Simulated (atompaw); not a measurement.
## Tl (Z = 81): PAW (atompaw) pseudisation with LDA (PW92), scalar-relativistic reference atom.

The input file (atompaw 4.2.0.5):

```
Tl 81
LDA-PW scalarrelativistic loggrid 2001 logderivrange -3 5 201
6 6 5 4 0 0
6 1 1
0 0 0
c
c
c
c
c
v
c
c
c
c
v
c
c
c
c
1
2.70 2.35 2.00 2.00
y
-0.15
n
y
4.4
n
custom rrkj gramschmidtortho sinc
2 0.5 ultrasoft
2.70
2.30
2.70
2.70
PWSCFOUT
UPFDX 0.0125d0 UPFXMIN -7.d0 UPFZMESH 81.d0
END
```

Command:

```bash
atompaw < Tl.input > Tl.log
```

Resulting log (summary file):

```
[... start of the log left out ...]
   6  1      1.0000000E+00 -1.8932088E-01

 Total energy
   Total                    :   -40469.94488364707649
   Valence                  :     -736.65334316389078

 PAW parameters:
       lmax =            1
         rc =    2.7129656253112202
        irc =         1509
   rc_shape =    2.3642920688436675
    rc_vloc =    2.0045132557956769
    rc_core =    2.0045132557956769
   Vloc: Non norm-conserving form with l= 2;e=   5.0000E-01
   Projector type: RRKJ pseudization + Gram-Schmidt ortho.
   Sinc^2 compensation charge shape zeroed at   2.3643E+00

 Number of basis functions     4
 No.   n  nodes  l      Energy         Cp coeff         Occ
  1    6    5    0   -0.7224635E+00  0.1000000E+01  0.2000000E+01
  2  999    6    0   -0.1500000E+00  0.1524276E-02  0.0000000E+00
  3    6    4    1   -0.1893209E+00  0.1000000E+01  0.1000000E+01
  4  999    5    1    0.4400000E+01  0.8101877E-02  0.0000000E+00

 Eigenvalues of overlap operator (in the basis of projectors):
    1       -1.30767646E+00
    2       -7.49571015E-01
    3        2.31873361E+00
    4        3.46018481E+01

The overlap operator has at least one negative eigenvalue!
It might be not positive definite...
Program is stopping.
This probably means that your projectors are too similar
or that your PAW basis is incomplete.
Advice: try to change your input parameters (f.i. : reference energies).
```

The run stopped because the overlap operator built from these waves and projectors is not positive definite.

The run took about 12 s on one core of a shared server CPU.
